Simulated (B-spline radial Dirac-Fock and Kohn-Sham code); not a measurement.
# Energy-loss ionisation edge N1 of U

System: atomic uranium, [Rn] 5f3 6d1 7s2. Method: the first Born approximation with generalised oscillator strengths from a Dirac-Hartree-Slater potential (longitudinal and transverse terms; continuum final states only, so no white lines or fine structure). Computed with a radial B-spline solver. The edge is taken at 1439.0 eV (tabulated value).

Input file task.json (cfg lists n, l and occupation; rrms is the nuclear radius in fm):

```json
{"items": [{
  "Z": 92,
  "q": 0,
  "cfg": [[1, 0, 2], [2, 0, 2], [2, 1, 6], [3, 0, 2], [3, 1, 6], [3, 2, 10], [4, 0, 2], [4, 1, 6], [4, 2, 10], [4, 3, 14], [5, 0, 2], [5, 1, 6], [5, 2, 10], [5, 3, 3], [6, 0, 2], [6, 1, 6], [6, 2, 1], [7, 0, 2]],
  "A": 238,
  "rrms": 5.8571,
  "do": "eels",
  "beams": [[60, 5], [60, 10], [60, 100], [80, 10], [80, 20], [80, 100], [100, 5], [100, 10], [100, 100], [120, 20], [200, 20], [200, 100], [300, 5], [300, 20]],
  "edges": {"N1": 1439.0}
}]}
```

Command: `python xray2_run.py task.json out`

Generalised oscillator strength df/dE of the whole subshell in 10⁻³ per eV, against momentum transfer:

```
q (1/a₀)  6 eV above  10 eV above  50 eV above  80 eV above
  0.0400       0.254        0.247        0.243        0.238
  0.0527       0.254        0.247        0.243        0.238
  0.0695       0.254        0.247        0.243        0.238
  0.0916       0.254        0.247        0.243        0.238
   0.121       0.254        0.247        0.243        0.238
   0.159       0.254        0.247        0.243        0.238
   0.210       0.254        0.247        0.243        0.238
   0.277       0.254        0.247        0.243        0.238
   0.365       0.254        0.248        0.243        0.238
   0.481       0.254        0.248        0.244        0.239
   0.634       0.255        0.249        0.244        0.239
   0.836       0.256        0.250        0.246        0.241
    1.10       0.257        0.251        0.248        0.243
    1.45       0.259        0.254        0.251        0.246
    1.91       0.262        0.259        0.257        0.253
    2.52       0.266        0.266        0.266        0.264
    3.33       0.271        0.275        0.281        0.281
    4.39       0.277        0.285        0.299        0.308
    5.78       0.292        0.298        0.318        0.341
    7.62       0.327        0.324        0.335        0.371
    10.0       0.316        0.320        0.325        0.356
    13.2       0.165        0.185        0.205        0.217
    17.5      0.0276       0.0369       0.0475       0.0497
    23.0    0.000744     0.000901      0.00114      0.00122
    30.3     0.00121      0.00149      0.00183      0.00184
    40.0    0.000305     0.000371     0.000450     0.000459
```

As q goes to zero the values tend to the optical oscillator strength. At 80 eV above the edge the largest value on this grid is at q = 7.62 per a₀; a free electron at rest would take up the loss of 1519 eV at q = 10.6 per a₀, where the Bethe ridge forms once the loss is well above the edge energy.
